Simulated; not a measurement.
The aim was a calculation of C4H10In, doublet, at a GFN2-xTB geometry (such geometries of metal compounds can be far from the true shape) (the spin is typed, not shown lowest) (all electrons, no relativity) with PBE/STO-3G.

The input:
Input:
```yaml
crystal:
  periodic: [false, false, false]
  atoms:
    - {symbol: In, position_ang: [0.52255082, 0.11091274, 0.09546448]}
    - {symbol: C, position_ang: [-0.95838512, -0.71695823, 1.86304033]}
    - {symbol: C, position_ang: [-0.70962100, -2.19533506, 2.09301009]}
    - {symbol: H, position_ang: [-1.96947651, -0.54010065, 1.48625371]}
    - {symbol: H, position_ang: [-0.81678652, -0.14472989, 2.78228406]}
    - {symbol: H, position_ang: [0.30234153, -2.36652019, 2.46531725]}
    - {symbol: H, position_ang: [-0.83238832, -2.75924332, 1.16515931]}
    - {symbol: H, position_ang: [-1.40770894, -2.61020520, 2.82733321]}
    - {symbol: C, position_ang: [-0.32756829, 0.44693269, -2.17777208]}
    - {symbol: C, position_ang: [-0.86797167, 1.85804339, -2.30665015]}
    - {symbol: H, position_ang: [-1.12384716, -0.29317635, -2.29476362]}
    - {symbol: H, position_ang: [0.45050344, 0.25202494, -2.91862042]}
    - {symbol: H, position_ang: [-0.06947519, 2.59339005, -2.18885308]}
    - {symbol: H, position_ang: [-1.62751592, 2.05432304, -1.54594336]}
    - {symbol: H, position_ang: [-1.32935978, 2.02341681, -3.28569579]}
basis:
  gaussian:
    orbitals_basis: STO-3G
hamiltonian:
  xc: pbe
magnetization: {spin_polarized: true, initial_magnetization: 1}
```

It wrote (shortened):

```
Error: YAML parse error: error: line 21 column 5: unknown field `orbitals_basis`, expected one of orbitals, fitting, final_grid, nuclear_model, ghost_atoms, point_charges, symmetry_tolerance_ang, pivot_positions_ang, initial_orbitals, maximum_overlap, occupation
  --> <input>:21:5
   |
19 | basis:
20 |   gaussian:
21 |     orbitals_basis: STO-3G
   |     ^ unknown field `orbitals_basis`, expected one of orbitals, fitting, final_grid, nuclear_model, ghost_atoms, point_charges, symmetry_tolerance_ang, pivot_positions_ang, initial_orbitals, maximum_overlap, occupation
22 | hamiltonian:
23 |   xc: pbe
   |
```

Task: Diagnose this run.

Result: A key is misspelt. The program stops before any SCF cycle: `Error: YAML parse error: error: line 21 column 5: unknown field 'orbitals_basis', expected one of orbitals, fitting, final_grid, nuclear_model, ghost_atoms, point_charges, symmetry_tolerance_ang, pivot_positions_ang, initial_orbitals, maximum_overlap, occupati`. Mend: orbitals.
Input:
```diff
   gaussian:
-    orbitals_basis: STO-3G
+    orbitals: STO-3G
 hamiltonian:
```
The mended run converges to -5840.49851 Eh.
